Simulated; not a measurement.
Reaction (substitution at a C–Si bond): `N#C[SiH2]N[SiH3]` + `O=CO` → `N#COC=O` + `[SiH3]N[SiH3]`

Computed with an electronic-structure code on PBE0-D4/def2-TZVP structures; ΔE is electronic, products minus reactants. CBS: MP2 limit from def2 TZ/QZ plus the TZ coupled-cluster correction, frozen cores. This one scheme is used for every species. Functionals use def2-TZVPP. One conformer a species, not always the lowest.

`N#C[SiH2]N[SiH3]`:

Cartesian coordinates in Å:
```
N 1.052 1.360 2.953
C 1.061 0.630 2.062
Si 1.066 -0.523 0.600
N 0.269 0.154 -0.749
Si -1.417 0.056 -1.149
H 2.495 -0.769 0.309
H 0.358 -1.740 1.047
H 0.820 0.796 -1.304
H -2.116 1.352 -0.949
H -2.000 -0.970 -0.250
H -1.588 -0.347 -2.570
```

`O=CO`:

Cartesian coordinates in Å:
```
O 1.277 -0.358 0.156
C 0.277 0.118 -0.290
O -0.932 0.029 0.270
H 0.213 0.696 -1.222
H -0.835 -0.485 1.086
```

`N#COC=O`:

Cartesian coordinates in Å:
```
N 0.692 0.366 -2.241
C 0.504 0.486 -1.112
O 0.330 0.689 0.158
C -0.352 -0.297 0.876
O -0.773 -1.289 0.405
H -0.401 0.045 1.914
```

`[SiH3]N[SiH3]`:

```xyz
10

Si    0.578    0.273   -1.424
N     0.570   -0.046    0.272
Si   -0.777   -0.250    1.331
H    -0.815    0.596   -1.821
H     1.050   -0.893   -2.223
H     1.473    1.417   -1.746
H     1.479   -0.187    0.692
H    -1.995    0.139    0.579
H    -0.636    0.605    2.541
H    -0.927   -1.655    1.801
```

Question: Is it downhill or uphill in electronic energy at CCSD(T)/CBS, and by how much? (Estimate.)

Answer: Computed: Uphill: ΔE = +177.4 kJ/mol.

Question: What do these levels give: LDA (SPW92), r2SCAN-D4, B2PLYP, PBE-QIDH, CCSD/def2-SVP, MP2/def2-QZVPP? (Estimate.)

Answer: Computed: LDA (SPW92) 148.6, r2SCAN-D4 163.5, B2PLYP 169.2, PBE-QIDH 171.2, CCSD/def2-SVP 157.6, MP2/def2-QZVPP 180.2 kJ/mol.

Question: What do rigid-rotor, harmonic-oscillator terms from PBE0-D4/def2-TZVP frequencies (298.15 K, 1 bar) make of the CCSD(T)/CBS value? (Estimate.)

Answer: The calculation gave: ΔZPE = -8.6 kJ/mol, ΔH = +168.5 kJ/mol, ΔS = 8 J/(mol·K), ΔG = +166.1 kJ/mol. Modes under 50 cm⁻¹ make the entropy rough.

Largest T1 diagnostic among the species: 0.017.

Leaving LDA and LC-ωPBE aside and taking each functional with its dispersion term where it has one, the values, not all of them listed here, spread over 18.3 kJ/mol, from revPBE-D4 to BHLYP-D4. LDA lies −6.5 kJ/mol from PBE without D4. At CCSD(T), def2-SVP lies −22.3 kJ/mol from the extrapolated value and def2-TZVPP −5.2 kJ/mol.

Wall-clock times of runs on species here (5 to 11 atoms): revPBE-D4/def2-TZVPP single point (4 runs), 1.1 to 3.1 s each on 2 to 4 threads; LC-wPBE/def2-TZVPP single point (4 runs), 1.6 to 4.3 s each on 2 to 4 threads; BHLYP-D4/def2-TZVPP single point (4 runs), 1.6 to 6 s each on 2 to 4 threads; MP2/def2-QZVPP single point (2 runs), 12 to 23 s each on 2 to 4 threads; CCSD(T)/def2-TZVPP single point (4 runs), 11 s to 2.3 min each on 2 to 4 threads, plus one NVIDIA H100 GPU for one of the runs; CCSD(T)/def2-QZVPP single point (2 runs), 17 s to 8 min each on 2 threads, plus one NVIDIA H100 GPU for one of the runs. They ran on AMD EPYC or Arm Neoverse V1 (where recorded). Some hosts and some GPUs were shared, and the program was a development build.
